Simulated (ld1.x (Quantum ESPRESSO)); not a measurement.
**Before and after: TM potential for actinium (Ac)**

actinium (Ac), norm-conserving Troullier–Martins (Kleinman–Bylander form), made with ld1.x (Quantum ESPRESSO) 7.5 (PBE, scalar-relativistic). Core [Xe] 4f14 5d10, reference 5f0 6s2 6p6 6d1 7s1.5 7p0.5. Waves: 6s (bound): rc 1.55 bohr; 6p (bound): rc 2.75 bohr; 6d (bound): rc 4.20 bohr; 5f (bound, empty): rc 1.90 bohr. Local part: all-electron potential smoothed inside 1.80 bohr (lloc = -2). Core correction: none.

Occupied shells without a wave of their own: 7p, 7s. They enter only through the test configuration that unscreens the potential.

All-electron outer shells of the reference configuration (PBE, scalar-relativistic, ld1.x):

```csv
shell,level (eV),outermost node (bohr),outermost maximum (bohr)
5p,-175.81,0.43,0.75
5d,-80.80,0.45,0.86
6s,-41.26,0.84,1.45
6p,-20.78,0.95,1.75
7s,-4.34,1.90,3.71
6d,-2.74,1.17,2.62
7p,-1.49,2.39,5.20
5f,-0.58,0.47,1.27
```

Change: all radii scaled by about 1.10 (s 1.70, p 3.02, d 4.60, f 2.08 bohr); local potential all-electron potential smoothed inside 1.98 bohr (lloc = -2).

Cutoffs: the cutoffs (Ry, on a coarse ladder) from which the occupation-weighted sum of valence levels, in a spherical-Bessel basis at the reference potential, stays within 10 and 1 mRy of its value at 400 Ry; they do not see the model core or the augmentation charge, which bear on the density cutoff. Errors are all-electron minus pseudo energies relative to the spin-unpolarised reference configuration.

Predict the effect on cutoff, ghosts and configuration errors.

The potential gets neither clearly harder nor softer (45 Ry and 80 Ry → 45 Ry and 80 Ry); of the 6 tests that both files solve, the error grows in 2 and shrinks in 3 by more than 15 % and 0.3 meV (median size 72.5 → 40.6 meV); neither file shows a bound ghost at the reference potential, the only one tested.

```csv
quantity,base,changed
"cutoff, loose",45 Ry,45 Ry
"cutoff, tight",80 Ry,80 Ry
bound ghosts,none,none
"largest miss of a reference level, eV",0.10,0.06
"tests counted (converged, no solver errors)",6 of 7,6 of 7
"error for 5f0 6s2 6p6 6d1 7s2 7p0, meV [ΔE -1.40 eV]",+24,-36
"error for 5f0 6s2 6p6 6d1 7s1 7p0, meV [ΔE 4.86 eV]",-110,-42
"error for 5f0 6s2 6p6 6d1 7s0 7p0, meV [ΔE 16.11 eV]",-325,-41
"error for 5f0 6s2 6p6 6d2 7s0 7p0, meV [ΔE 6.16 eV]",-224,-18
"error for 5f0 6s2 6p6 6d1 7s1 7p1, meV [ΔE 1.44 eV]",-23,+43
"error for 5f0 6s2 6p6 6d1 7s1.5 7p0, meV [ΔE 1.14 eV]",-35,-40
```

Base: Tests not counted: 5f1 6s2 6p6 6d0 7s2 7p0 (solver errors, printed error -1250 eV). The 7p, 7s levels have no wave, so the channel is fitted at the deeper level alone: the likely source of the large errors. Changed file: Tests not counted: 5f1 6s2 6p6 6d0 7s2 7p0 (solver errors, printed error -444 eV).

Of two timed runs behind this, the shorter took 8.5 s of wall time and the longer 8.7 s, on one thread (processor not recorded).
